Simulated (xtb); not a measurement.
These are GFN2-xTB (xtb 6.7.1) values and carry that method's errors.

```
xtb start.xyz --ohess tight --gfn 2 --chrg 0 --uhf 0 --iterations 400

# start.xyz
7

F      1.315489    -1.317902    -0.284919
C      0.337917    -0.479272    -0.666041
C      0.379822     0.784412    -0.243023
C     -0.760328     0.000550     0.129225
H      1.223666     1.170242     0.307899
H     -0.811324    -0.353102     1.147025
H     -1.685242     0.195070    -0.390165
```

Output:

```
[...]
   2    -12.7343546 -0.248690E-13  0.990E-06    4.98    3819.1  T
   3    -12.7343546  0.223821E-12  0.779E-06    4.98    4850.5  T

   *** convergence criteria satisfied after 3 iterations ***

         #    Occupation            Energy/Eh            Energy/eV
      -------------------------------------------------------------
         1        2.0000           -0.8383107             -22.8116
       ...           ...                  ...                  ...
         5        2.0000           -0.5530167             -15.0483
         6        2.0000           -0.5416100             -14.7380
         7        2.0000           -0.5359862             -14.5849
         8        2.0000           -0.5066287             -13.7861
         9        2.0000           -0.4635428             -12.6136
        10        2.0000           -0.4377892             -11.9128
        11        2.0000           -0.4046109             -11.0100 (HOMO)
        12                         -0.2217153              -6.0332 (LUMO)
        13                         -0.0694828              -1.8907
        14                          0.0280629               0.7636
        15                          0.0932306               2.5369
        16                          0.1966440               5.3510
       ...                                ...                  ...
        19                          0.8995798              24.4788
      -------------------------------------------------------------
                  HL-Gap            0.1828957 Eh            4.9768 eV
             Fermi-level           -0.3131631 Eh           -8.5216 eV


         :::::::::::::::::::::::::::::::::::::::::::::::::::::
         ::                     SUMMARY                     ::
         :::::::::::::::::::::::::::::::::::::::::::::::::::::
         :: total energy             -12.570714567411 Eh    ::
         :: gradient norm              0.000198366122 Eh/a0 ::
         :: HOMO-LUMO gap              4.976844635039 eV    ::
         ::.................................................::
         :: SCC energy               -12.734354155251 Eh    ::
         :: -> isotropic ES            0.009089211963 Eh    ::
         :: -> anisotropic ES          0.001769275305 Eh    ::
         :: -> anisotropic XC          0.002366906061 Eh    ::
         :: -> dispersion             -0.002498926163 Eh    ::
         :: repulsion energy           0.163639587840 Eh    ::
         :: add. restraining           0.000000000000 Eh    ::
         :: total charge              -0.000000000000 e     ::
         :::::::::::::::::::::::::::::::::::::::::::::::::::::

           -------------------------------------------------
          |                Numerical Hessian                |
           -------------------------------------------------
step length          :   0.00500
SCC accuracy         :   0.30000
Hessian scale factor :   1.00000
frozen atoms in %    :   0.00000    0
RMS gradient         :   0.00020
estimated CPU  time      0.00 min
estimated wall time      0.00 min

writing file <hessian>.

 projected vibrational frequencies (cm⁻¹)
eigval :       -0.00    -0.00    -0.00    -0.00     0.00     0.00
eigval :      352.73   394.87   652.88   710.05   919.89   992.70
eigval :     1037.23  1056.02  1084.39  1235.55  1489.89  1931.77
eigval :     3014.20  3026.59  3253.65
           -------------------------------------------------
          |                Property Printout                |
           -------------------------------------------------

    * Orbital Energies and Occupations

         #    Occupation            Energy/Eh            Energy/eV
      -------------------------------------------------------------
         1        2.0000           -0.8383107             -22.8116
         2        2.0000           -0.6783718             -18.4594
         3        2.0000           -0.5976636             -16.2633
         4        2.0000           -0.5894773             -16.0405
         5        2.0000           -0.5530167             -15.0484
         6        2.0000           -0.5416101             -14.7380
         7        2.0000           -0.5359862             -14.5849
         8        2.0000           -0.5066288             -13.7861
         9        2.0000           -0.4635427             -12.6136
        10        2.0000           -0.4377892             -11.9129
        11        2.0000           -0.4046109             -11.0100 (HOMO)
        12                         -0.2217153              -6.0332 (LUMO)
        13                         -0.0694828              -1.8907
        14                          0.0280629               0.7636
        15                          0.0932306               2.5369
        16                          0.1966440               5.3510
        17                          0.2504529               6.8152
        18                          0.3207929               8.7292
        19                          0.8995798              24.4788
      -------------------------------------------------------------
                  HL-Gap            0.1828957 Eh            4.9768 eV
             Fermi-level           -0.3131631 Eh           -8.5216 eV

     #   Z          covCN         q      C6AA      α(0)
     1   9 F        0.784    -0.179    11.022     3.922
     2   6 C        2.743     0.182    24.084     8.035
     3   6 C        2.883    -0.076    29.887     8.963
     4   6 C        3.803    -0.074    21.918     6.665
     5   1 H        0.927     0.077     2.011     2.217
     6   1 H        0.925     0.035     2.516     2.481
     7   1 H        0.925     0.035     2.517     2.481

 Mol. C6AA /au·bohr⁶  :        522.108200
 Mol. C8AA /au·bohr⁸  :      12135.684030
 Mol. α(0) /au        :         34.763810

Wiberg/Mayer (AO) data.
largest (>0.10) Wiberg bond orders for each atom

 ---------------------------------------------------------------------------
     #   Z sym  total        # sym  WBO       # sym  WBO       # sym  WBO
 ---------------------------------------------------------------------------
     1   9 F    1.171 --     2 C    0.997     3 C    0.122
     2   6 C    3.876 --     3 C    1.901     1 F    0.997     4 C    0.958
     3   6 C    3.941 --     2 C    1.901     5 H    0.963     4 C    0.927
                             1 F    0.122
     4   6 C    3.908 --     7 H    0.977     6 H    0.977     2 C    0.958
                             3 C    0.927
     5   1 H    0.994 --     3 C    0.963
     6   1 H    0.999 --     4 C    0.977
     7   1 H    0.999 --     4 C    0.977
 ---------------------------------------------------------------------------

Topologies differ in total number of bonds
Writing topology from bond orders to xtbtopo.mol

molecular dipole:
                 x           y           z       tot (Debye)
 q only:       -0.201       0.492       0.184
   full:       -0.194       0.532       0.192       1.518
molecular quadrupole (traceless):
                xx          xy          yy          xz          yz          zz
 q only:        0.338       2.088      -0.748       0.686      -1.006       0.410
  q+dip:       -0.143       3.232      -0.224       1.157      -1.233       0.368
   full:        0.087       2.948      -1.066       1.221      -1.553       0.979

           -------------------------------------------------
          |                Geometry Summary                 |
           -------------------------------------------------

      molecular mass/u    :       58.0544331
   center of mass at/Å    :        0.4362635      -0.4774832      -0.2464690
  moments of inertia/u·Å² :        0.2155959E+02   0.7356011E+02   0.9180350E+02
rotational constants/cm⁻¹ :        0.7819087E+00   0.2291681E+00   0.1836273E+00

 * 6 selected distances

     #   Z          #   Z                                           value/Å
     1   9 F        2   6 C                                       1.3165026
     2   6 C        3   6 C                                       1.2922431
     2   6 C        4   6 C                                       1.4835596 (max)
     3   6 C        5   1 H                                       1.0603223 (min)
     4   6 C        6   1 H                                       1.0844527
     4   6 C        7   1 H                                       1.0844454

 * 3 distinct bonds (by element types)

   Z      Z             #   av. dist./Å        max./Å        min./Å
   1 H    6 C           3     1.0764068     1.0844527     1.0603223
   6 C    6 C           2     1.3879013     1.4835596     1.2922431
   6 C    9 F           1     1.3165026     1.3165026     1.3165026
Molecule has the following symmetry elements: (sigma)
It seems to be the Cs point group

           -------------------------------------------------
          |               Frequency Printout                |
           -------------------------------------------------
 projected vibrational frequencies (cm⁻¹)
eigval :       -0.00    -0.00    -0.00    -0.00     0.00     0.00
eigval :      352.73   394.87   652.88   710.05   919.89   992.70
eigval :     1037.23  1056.02  1084.39  1235.55  1489.89  1931.77
eigval :     3014.20  3026.59  3253.65
 reduced masses (amu)
   1: 10.46   2: 11.51   3: 16.71   4: 12.97   5: 16.46   6:  9.34   7: 11.61   8: 12.32
   9:  3.32  10: 13.06  11:  3.55  12:  1.89  13:  6.12  14:  3.71  15: 10.23  16: 11.43
  17:  2.20  18: 11.65  19:  2.09  20:  1.43  21:  2.11
 IR intensities (km·mol⁻¹)
   1:  0.56   2:  0.13   3:  0.89   4:  0.38   5:  0.51   6:  0.10   7:  5.03   8: 16.53
   9: 24.45  10: 14.69  11:  0.21  12:  0.13  13: 17.39  14:  4.95  15:137.69  16: 31.48
  17:  3.71  18:158.80  19: 46.13  20: 41.81  21:  2.53
 Raman intensities (Ä⁴*amu⁻¹)
   1:  0.00   2:  0.00   3:  0.00   4:  0.00   5:  0.00   6:  0.00   7:  0.00   8:  0.00
   9:  0.00  10:  0.00  11:  0.00  12:  0.00  13:  0.00  14:  0.00  15:  0.00  16:  0.00
  17:  0.00  18:  0.00  19:  0.00  20:  0.00  21:  0.00
 output can be read by thermo (or use thermo option).
 writing <g98.out> molden fake output.
 recommended (thermochemical) frequency scaling factor: 1.0
           -------------------------------------------------
          |             Thermodynamic Functions             |
           -------------------------------------------------

cs  symmetry found (for desy threshold:  0.10E+00) used in thermo

          ...................................................
          :                      SETUP                      :
          :.................................................:
          :  # frequencies                          15      :
          :  # imaginary freq.                       0      :
          :  linear?                             false      :
          :  only rotor calc.                    false      :
          :  symmetry                               cs      :
          :  rotational number                       1      :
          :  scaling factor                  1.0000000      :
          :  rotor cutoff                   50.0000000 cm⁻¹ :
          :  imag. cutoff                  -20.0000000 cm⁻¹ :
          :.................................................:

    mode    ω/cm⁻¹     T·S(HO)/kcal·mol⁻¹    T·S(FR)/kcal·mol⁻¹   T·S(vib)
   ------------------------------------------------------------------------
   ------------------------------------------------------------------------

   temp. (K)  partition function   enthalpy   heat capacity  entropy
                                   cal/mol     cal/K/mol   cal/K/mol   J/K/mol
 298.15  VIB   1.62                  697.121      6.869      3.294
         ROT  0.291E+05              888.752      2.981     23.410
         INT  0.472E+05             1585.873      9.850     26.705
         TR   0.428E+27             1481.254      4.968     38.080
         TOT                        3067.1270    14.8184    64.7843   271.0577

       T/K    H(0)-H(T)+PV         H(T)/Eh          T*S/Eh         G(T)/Eh
   ------------------------------------------------------------------------
    298.15    0.488778E-02    0.530765E-01    0.307811E-01    0.222953E-01
   ------------------------------------------------------------------------

         :::::::::::::::::::::::::::::::::::::::::::::::::::::
         ::                  THERMODYNAMIC                  ::
         :::::::::::::::::::::::::::::::::::::::::::::::::::::
         :: total free energy         -12.548419224606 Eh   ::
         ::.................................................::
         :: total energy              -12.570714567411 Eh   ::
         :: zero point energy           0.048188696114 Eh   ::
         :: G(RRHO) w/o ZPVE           -0.025893353308 Eh   ::
         :: G(RRHO) contrib.            0.022295342805 Eh   ::
         :::::::::::::::::::::::::::::::::::::::::::::::::::::

optimized geometry written to: xtbopt.xyz

           -------------------------------------------------
          | TOTAL ENERGY              -12.570714567411 Eh   |
          | TOTAL ENTHALPY            -12.517638093242 Eh   |
          | TOTAL FREE ENERGY         -12.548419224606 Eh   |
          | GRADIENT NORM               0.000198363369 Eh/α |
          | HOMO-LUMO GAP               4.976844383253 eV   |
           -------------------------------------------------

------------------------------------------------------------------------
```

Cost: around 0.10 core-seconds (rough).
